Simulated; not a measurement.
Two structures of CH₁₀OSi₂, closed shell, reached by relaxing down either side of one saddle point (PBE0-D4/def2-TZVP). Energies are electronic, without zero-point energy. Basis: def2-TZVPP and def2-QZVPP; cores frozen in the correlated methods. Extrapolation: Hartree–Fock as exp(−7.88 √X), correlation as X^−2.97. First:

```xyz
14
angstrom
Si -0.9865 0.3337 -1.5187
H -0.3627 1.5937 -1.0072
H 0.1171 -0.6164 -1.8190
H -1.6744 0.6788 -2.7915
C -2.1707 -0.3666 -0.2589
H 0.6786 1.1279 0.6988
O 0.8753 0.4730 1.3732
Si 2.3567 -0.2500 1.3276
H -1.6428 -0.5723 0.6745
H -2.9793 0.3373 -0.0508
H -2.6141 -1.2969 -0.6207
H 2.5700 -0.9828 0.0498
H 3.4553 0.7426 1.4809
H 2.3771 -1.2019 2.4620
```

Second:

Si1  (-0.464, -1.023, -0.661)
H2  (-0.569, 2.794, 1.449)
H3  (-0.547, -2.347, 0.015)
H4  (-0.087, -1.247, -2.084)
C5  (-2.082, -0.122, -0.543)
H6  (-0.305, 2.168, 1.140)
O7  (0.703, -0.124, 0.066)
Si8  (2.290, -0.086, 0.454)
H9  (-2.364, 0.040, 0.500)
H10  (-2.024, 0.851, -1.037)
H11  (-2.873, -0.703, -1.025)
H12  (3.125, -0.147, -0.775)
H13  (2.559, 1.183, 1.173)
H14  (2.638, -1.237, 1.329)
(Å)

Task: Which bonds change from the first to the second?

Result: CH₆Si ([CH3][SiH3]) + SiH₄O ([OH][SiH3]) → CH₈OSi₂ ([CH3][SiH2][O][SiH3]) + H₂; bonds formed: Si1–O7, H2–H6; bonds broken: Si1–H2, H6–O7.

Task: Give the saddle point's structure and its height above each. (Judge from chemistry; the value comes from the calculation.)

Result: Computed: 162.7 kJ/mol above the first and 249.7 kJ/mol above the second (CCSD(T) at an estimated basis limit (MP2 extrapolated from triple and quadruple zeta, plus CCSD(T) − MP2 in triple zeta)).
```csv
atom,x (Å),y (Å),z (Å)
Si1,-0.5376,0.0462,-0.7681
H2,-0.5563,1.7134,-0.3370
H3,0.0309,-1.3581,-0.8294
H4,-0.3554,0.4634,-2.1878
C5,-2.2921,-0.2321,-0.1877
H6,0.3570,1.3663,0.3553
O7,0.7773,0.3823,0.5464
Si8,2.3099,-0.2501,0.8265
H9,-2.2956,-0.3858,0.8953
H10,-2.9307,0.6244,-0.4080
H11,-2.7085,-1.1300,-0.6509
H12,3.0157,-0.4387,-0.4617
H13,3.0216,0.7381,1.6695
H14,2.1635,-1.5392,1.5376
```

The T1 diagnostic stays at or below 0.012.

Labels in which every atom is bracketed show which atoms are joined, not bond orders.

For scale, one of the runs: CCSD(T)/def2-TZVPP, 286 basis functions, launched by `dft run in.yaml --threads 8 --pin off --events-out ev --progress --plain --max-ram 19148MiB`. Time: 2 min of wall clock on 8 CPU threads of an Arm Neoverse V1; the host was shared. Peak host memory: 8.3 GiB.
